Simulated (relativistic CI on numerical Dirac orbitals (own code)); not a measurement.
Pu V: sensitivity of the levels to the model

Base calculation: Dirac-Coulomb-Breit CI, orbitals from a KLI potential per configuration, model QED (radiative potential, 1s self-energy scaled to tabulated hydrogen-like ionisation energies), valence Slater integrals scaled by 0.85, P86 correlation energy added to each configuration.

Configuration list (outside the closed core [Xe] 4f14 5d10 6s2): 5f4 6p6, 5f3 6p6 6d, 5f3 6p6 7s, 5f3 6p6 5g, 5f3 6p6 7d, 5f3 6p6 8s, 5f2 6p6 6d 6f, 5f4 6p5 7s, 5f2 6p6 6d 7p, 5f3 6p6 9s, 5f2 6p6 7s 7p, 5f2 6p6 7s2, 5f 6p6 6d 7s2, 5f 6p6 5g 7s2, 5f 6p6 7s2 7d, 5f 6p6 7s2 8s. Double excitations out of closed p, d and f shells are left out; levels of such configurations are missing from the list, as are those of other unlisted configurations, and high levels can miss mixing partners.

Variants: (1) Slater integrals left unscaled; (2) valence Slater integrals scaled by 0.75; (3) configuration mixing switched off. Shifts of the energy above 5f4 6p6 5I_4, in cm⁻¹, for the lowest level and the first level of each name with at least 55 % of one term (blank where a level changes its place among those of its configuration and J or its character, or is not in the variant):

```
        Level     Base     Δ(1)     Δ(2)  Δ(3)
 5f4 6p6 5I_4      0.0      0.0      0.0   0.0
 5f4 6p6 5I_5   4531.1   -191.2   +167.6  -0.2
 5f4 6p6 5I_6   8526.3   -143.7   +110.7  -0.3
 5f4 6p6 5I_7  11837.9   +130.1   -150.2  -0.4
 5f4 6p6 5F_1  13352.4  +1549.7   -988.1  -0.4
 5f4 6p6 5I_8  14625.7   +531.9   -503.4  -0.4
 5f4 6p6 5F_3  15773.3  +1774.6  -1173.4  -0.1
 5f4 6p6 5S_2  17388.3           -1201.9  -0.2
 5f4 6p6 3K_6  18263.9  +1726.7  -1061.1  -0.3
 5f4 6p6 5F_4  20524.3  +1708.5  -1092.2  +0.2
 5f4 6p6 5G_4  23905.1  +2316.8  -1478.5  +0.1
 5f4 6p6 3P_1  26238.0  +2667.9  -1695.2  -0.4
 5f4 6p6 3P_0  27602.6  +3540.0           +0.6
 5f4 6p6 3L_8  27625.7  +2732.1  -1749.7  -0.4
 5f4 6p6 3M_9  28098.9  +2873.7  -1855.6  -0.4
 5f4 6p6 3F_4  28641.9  +3148.8  -2072.3  +0.2
 5f4 6p6 3F_2  30692.3  +3557.6           +1.3
 5f4 6p6 5D_1  30775.3  +4215.0  -2810.9  +0.4
 5f4 6p6 3I_7  32863.7  +3631.6  -2372.3  -0.4
 5f4 6p6 5D_2  33300.1  +3829.0  -2596.0  -0.2
5f4 6p6 3M_10  33824.9  +3370.2  -2222.6  -0.4
 5f4 6p6 3L_9  35586.6  +2822.1  -1800.3  -0.4
```

At this charge configurations can still be misplaced by up to about 7 % of their energy. Levels and lines within the n = 5 or 6 shells can be off by up to 10 % or somewhat more, and those that change n by about 2 %, since core polarisation is missing.

Ionisation energy from the two ground configurations alone: base 50.56 eV; Slater integrals left unscaled 50.73 eV; valence Slater integrals scaled by 0.75 50.46 eV. The NIST ASD value (theoretical) is 49 eV. The gap of more than 2 % comes from missing correlation, or from a tabulated value that is itself an estimate.

LS names give the leading component of a level, which can be under half, so a name can repeat, a term be missing and a line seem to break the LS rules.

Timing: 4 timed runs behind this took 6.1 to 6.6 s of wall time each, on one thread of Arm Neoverse V2. The hosts were shared with other jobs, which can slow a run.
